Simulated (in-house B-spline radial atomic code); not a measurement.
Orbital energies and mean radii along the 60-electron series, configuration [Kr] 4d10 4f14. The effective charge is n√(-2ε), a non-relativistic measure. Computed with a radial B-spline atomic code at the basis-set limit: Dirac-Hartree-Fock, average of the configuration, finite nuclei.

For ions that NIST doesn't list, the configuration is carried over from the isoelectronic series.

| ion | Z | energy of 4d5/2 (Eh) | mean radius of 4d5/2 (bohr) | energy of 4d3/2 (Eh) | mean radius of 4d3/2 (bohr) | energy of 4p3/2 (Eh) | mean radius of 4p3/2 (bohr) | effective charge of 4d5/2 |
| --- | --- | --- | --- | --- | --- | --- | --- | --- |
| Po24+ | 84 | -39.809 | 0.40943 | -40.813 | 0.39945 | -48.965 | 0.39949 | 35.691 |
| At25+ | 85 | ? | ? | ? | ? | ? | ? | ? |
| Rn26+ | 86 | -44.662 | 0.39366 | -45.809 | 0.38374 | -54.353 | 0.38542 | 37.804 |
| Fr27+ | 87 | -47.187 | 0.38621 | -48.411 | 0.37631 | -57.153 | 0.37872 | 38.858 |
| Ra28+ | 88 | ? | ? | ? | ? | ? | ? | ? |
| Ac29+ | 89 | -52.432 | 0.37211 | -53.823 | 0.36223 | -62.963 | 0.36593 | 40.961 |
| Th30+ | 90 | -55.152 | 0.36543 | -56.633 | 0.35556 | -65.974 | 0.35982 | 42.01 |
| Pa31+ | 91 | -57.938 | 0.35898 | -59.512 | 0.34911 | -69.054 | 0.3539 | 43.058 |
| U32+ | 92 | -60.788 | 0.35276 | -62.461 | 0.34288 | -72.205 | 0.34815 | 44.105 |
| Np33+ | 93 | -63.702 | 0.34674 | -65.479 | 0.33686 | -75.426 | 0.34257 | 45.15 |
| Pu34+ | 94 | -66.682 | 0.34092 | -68.566 | 0.33103 | -78.718 | 0.33716 | 46.193 |
| Am35+ | 95 | -69.726 | 0.33528 | -71.723 | 0.32539 | -82.08 | 0.33189 | 47.236 |
| Cm36+ | 96 | -72.835 | 0.32983 | -74.949 | 0.31993 | -85.512 | 0.32678 | 48.277 |
| Bk37+ | 97 | -76.008 | 0.32455 | -78.245 | 0.31463 | -89.015 | 0.3218 | 49.318 |
| Cf38+ | 98 | -79.245 | 0.31943 | -81.611 | 0.3095 | -92.589 | 0.31696 | 50.357 |
| Es39+ | 99 | -82.547 | 0.31447 | -85.047 | 0.30452 | -96.233 | 0.31226 | 51.396 |
| Fm40+ | 100 | -85.914 | 0.30966 | -88.553 | 0.29968 | -99.949 | 0.30768 | 52.433 |
| Md41+ | 101 | -89.345 | 0.30499 | -92.13 | 0.29499 | -103.74 | 0.30322 | 53.47 |
| No42+ | 102 | -92.84 | 0.30046 | -95.776 | 0.29043 | -107.59 | 0.29887 | 54.506 |
| Lr43+ | 103 | ? | ? | ? | ? | ? | ? | ? |
| Rf44+ | 104 | -100.02 | 0.29177 | -103.28 | 0.28169 | -115.53 | 0.29051 | 56.575 |

Fill in the row of At25+.

energy of 4d5/2 (Eh): -42.202; mean radius of 4d5/2 (bohr): 0.4014; energy of 4d3/2 (Eh): -43.276; mean radius of 4d3/2 (bohr): 0.39145; energy of 4p3/2 (Eh): -51.624; mean radius of 4p3/2 (bohr): 0.39234; effective charge of 4d5/2: 36.749.

Fill in the row of Ra28+.

energy of 4d5/2 (Eh): -49.777; mean radius of 4d5/2 (bohr): 0.37903; energy of 4d3/2 (Eh): -51.083; mean radius of 4d3/2 (bohr): 0.36914; energy of 4p3/2 (Eh): -60.023; mean radius of 4p3/2 (bohr): 0.37222; effective charge of 4d5/2: 39.911.

Fill in the row of Lr43+.

energy of 4d5/2 (Eh): -96.399; mean radius of 4d5/2 (bohr): 0.29605; energy of 4d3/2 (Eh): -99.494; mean radius of 4d3/2 (bohr): 0.286; energy of 4p3/2 (Eh): -111.52; mean radius of 4p3/2 (bohr): 0.29464; effective charge of 4d5/2: 55.541.

How does the screening of 4d5/2 change?

Z less the effective charge goes from 48.31 at Z = 84 to 47.42 at Z = 104; as the effective charge is taken from the energy by the non-relativistic formula, relativistic binding enters this too.

Run times: 21 timed runs behind this took 0.74 to 2.7 s of wall time each (median 0.94 s), on one thread (processor not recorded).
